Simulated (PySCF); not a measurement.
**ThH4: one run**

ThH4 (singlet). PySCF 2.14.0, RKS PBE0, Th Stuttgart RSC 1997 with ECP60, H def2-TZVP; non-relativistic Hamiltonian with scalar-relativistic core potentials where named; density fitting; no spin-orbit coupling. Purpose: basis and core treatment small-core/TZVP.

```python
mol = gto.M(atom='''
Th     0.00000     0.00000     0.00000
H      1.19072     1.19072     1.19072
H     -1.19072    -1.19072     1.19072
H      1.19072    -1.19072    -1.19072
H     -1.19072     1.19072    -1.19072''',
    basis={'Th': 'Stuttgart RSC 1997', 'H': 'def2-TZVP'},
    ecp={'Th': 'Stuttgart RSC 1997'},
    charge=0, spin=0)
mf = dft.RKS(mol, xc='PBE0')
mf.grids.atom_grid = (75, 302)  # f atoms: unpruned, at least (60, 302)
mf = mf.density_fit()  # fitting sets: Th AutoAux, H def2-universal-JKFIT
mf.conv_tol = 1e-08; mf.max_cycle = 55
mf.kernel(dm0)  # dm0: free metal ions and neutral atoms
mf.nuc_grad_method().kernel()
```

Run from Python with OMP_NUM_THREADS=2; the lines above give its settings. Where DIIS fails, smearing, a level shift and second-order steps follow.
It took 7.9 s on 2 threads of Intel(R) Xeon(R) 6975P-C (Granite Rapids) (shared host).

**Question.** Where do the frontier levels lie, over both spins?

**Answer.** HOMO -7.69 eV, LUMO -1.71 eV. 

**Question.** What does the SCF print?

**Answer.** 
```
init E= -409.601264200959
cycle= 1 E= -409.901730327118  delta_E= -0.3  |g|= 0.277  |ddm|= 1.93
cycle= 2 E= -409.901239264431  delta_E= 0.000491  |g|= 0.301  |ddm|= 2.15
cycle= 3 E= -409.91837627128  delta_E= -0.0171  |g|= 0.0138  |ddm|= 1.62
cycle= 4 E= -409.918447756625  delta_E= -7.15e-05  |g|= 0.00502  |ddm|= 0.0833
cycle= 5 E= -409.918456387984  delta_E= -8.63e-06  |g|= 0.000485  |ddm|= 0.0273
cycle= 6 E= -409.918456554312  delta_E= -1.66e-07  |g|= 0.000165  |ddm|= 0.00404
cycle= 7 E= -409.918456563227  delta_E= -8.91e-09  |g|= 1.04e-05  |ddm|= 0.00071
Extra cycle  E= -409.918456563266  delta_E= -3.9e-11  |g|= 4.74e-06  |ddm|= 7.66e-05
converged SCF energy = -409.918456563266
```

**Question.** What are the Mulliken charges and spins?

**Answer.** 
```csv
atom,charge (e),spin (e)
Th1,0.717,0.000
H2,-0.179,0.000
H3,-0.179,0.000
H4,-0.179,0.000
H5,-0.179,0.000
```

**Question.** What forces act on the atoms (eV/Å)?

**Answer.** 
```
Th   0.00  0.00  0.00
H   -0.01 -0.01 -0.01
H    0.01  0.01 -0.01
H   -0.01  0.01  0.01
H    0.01 -0.01  0.01
```
Forces carry noise of the integration grid, about 0.01 to 0.03 eV/Å.

The geometry was relaxed with PBE0 (Th Stuttgart RSC 1997 with ECP60, H def2-SVP).
